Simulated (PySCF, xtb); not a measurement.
Ge(H)2(Cl)(Et) (C₂H₇ClGe), SMILES [Cl][GeH2][CH2]C. The values are those of a single conformer.

Harmonic wavenumbers (cm⁻¹) from GFN2-xTB (xtb 6.7.1) at its own minimum, in rising order: 53, 122, 207, 247, 373, 419, 541, 606, 657, 737, 819, 964, 1005, 1065, 1228, 1251, 1414, 1456, 1497, 1500, 1852, 1915, 2955, 2975, 3011, 3014, 3022.

**Question.** What does PBE0-D3(BJ)/def2-SVP (PySCF) give at its own minimum? (Estimate from the structure and the level; the computed values follow.)

**Answer.** 71, 134, 222, 267, 416, 481, 590, 644, 701, 784, 872, 973, 988, 1071, 1244, 1252, 1394, 1430, 1472, 1476, 2159, 2167, 3053, 3066, 3126, 3144, 3154. Paired by order, the mean absolute difference is 62 cm⁻¹ and the zero-point energies are 49.9 and 52.0 kcal/mol.
